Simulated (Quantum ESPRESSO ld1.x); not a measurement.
Md59+, configuration [Kr] 4d6. Calculated with ld1.x of Quantum ESPRESSO 7.5: Dirac Kohn-Sham, relativistic LDA (MacDonald-Vosko exchange, VWN5 correlation), spin-unpolarised, spherical densities, point nucleus; open shells fill j = l - 1/2 first.

Radial electron density D(r) = 4 pi r^2 rho(r):

r (bohr)   D(r) (e/bohr)
0.0005603          19.61
0.0007122          26.30
0.0008982          34.65
0.001142           45.60
0.001452           59.22
0.001831           75.02
0.002327           93.80
0.002958           114.2
0.003761           134.4
0.004743           151.2
0.006029           162.7
0.007665           165.5
0.009666           159.8
0.01229            149.2
0.01562            143.0
0.01986            150.4
0.02504            171.8
0.03184            194.4
0.04047            196.2
0.05104            175.0
0.06489            158.2
0.08249            172.3
0.1049             185.2
0.1322             149.0
0.1681             91.71
0.2137             76.97
0.2695             75.60
0.3426             43.62
0.4356             11.46
0.5537             1.179
0.6983           0.04481
0.8877         0.0003881

D(r) has 4 maxima, at r = 0.00731, 0.0365, 0.101, 0.243 bohr, and minima at 0.0157, 0.0654, 0.204 bohr, inside which lie 2.12, 10.84, 29.47 electrons.

The run behind this needed 0.76 s on one thread of Intel Xeon at 2.6 GHz. The host was shared with other jobs.
